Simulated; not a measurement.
The numbers below are computed, except where a source is named.
Ga+, configuration [Ne] 3s2 3p5 3d10 4s2 4d1 (not the ground configuration). Level of theory: Dirac Kohn-Sham, LDA (Slater exchange, Perdew-Wang correlation), spin-unpolarised, spherical densities, finite nucleus; open shells fill j = l - 1/2 first; Fermi nuclear charge, rms radius 3.9973 fm (a radial shooting solver on a logarithmic mesh with Libxc functionals).

Normalised radial functions P(r) = r R(r) (large component), r in bohr:

r           3s1/2    4d3/2
0.002165   0.0907   0.0000
0.00252    0.1040   0.0000
0.00291    0.1182   0.0000
0.003361   0.1340   0.0000
0.003882   0.1516   0.0000
0.004483   0.1711   0.0000
0.005219   0.1936   0.0000
0.006027   0.2169   0.0000
0.00696    0.2419   0.0000
0.008039   0.2685   0.0000
0.009284   0.2961   0.0001
0.01072    0.3242   0.0001
0.01248    0.3535   0.0001
0.01441    0.3796   0.0002
0.01665    0.4024   0.0003
0.01923    0.4201   0.0004
0.0222     0.4301   0.0006
0.02585    0.4293   0.0009
0.02985    0.4142   0.0013
0.03448    0.3817   0.0019
0.03982    0.3286   0.0027
0.04598    0.2522   0.0039
0.05353    0.1446   0.0057
0.06182    0.0179   0.0081
0.0714    -0.1292   0.0114
0.08245   -0.2891   0.0159
0.09523   -0.4495   0.0218
0.1109    -0.6007   0.0299
0.128     -0.7050   0.0397
0.1479    -0.7486   0.0518
0.1708    -0.7109   0.0661
0.1972    -0.5779   0.0826
0.2278    -0.3473   0.1005
0.2651    -0.0133   0.1199
0.3062     0.3563   0.1372
0.3536     0.7304   0.1516
0.4084     1.0561   0.1608
0.4717     1.2849   0.1630
0.5491     1.3870   0.1557
0.6341     1.3463   0.1387
0.7323     1.1937   0.1115
0.8458     0.9694   0.0742
0.9768     0.7203   0.0275
1.137      0.4759  -0.0311
1.313      0.2899  -0.0940
1.517      0.1582  -0.1623
1.752      0.0764  -0.2336
2.023      0.0321  -0.3043
2.355      0.0109  -0.3731
2.72       0.0032  -0.4274
3.141      0.0008  -0.4656
3.627      0.0002  -0.4833
4.189      0.0000  -0.4771
4.838      0.0000  -0.4455
5.632      0.0000  -0.3864
6.505      0.0000  -0.3121
7.512      0.0000  -0.2304
8.675      0.0000  -0.1532
10.02      0.0000  -0.0903
11.66      0.0000  -0.0447
13.47      0.0000  -0.0196
15.56      0.0000  -0.0072

3s1/2: eigenvalue -171.09 eV, 2 radial nodes at r = 0.0630, 0.267 bohr, <r> = 0.648 bohr, 90 % of the charge inside 0.970 bohr. 4d3/2: eigenvalue -4.646 eV, 1 radial node at r = 1.05 bohr, <r> = 4.57 bohr, 90 % of the charge inside 7.05 bohr.

The calculation behind this took 0.14 s on one thread (processor not recorded).
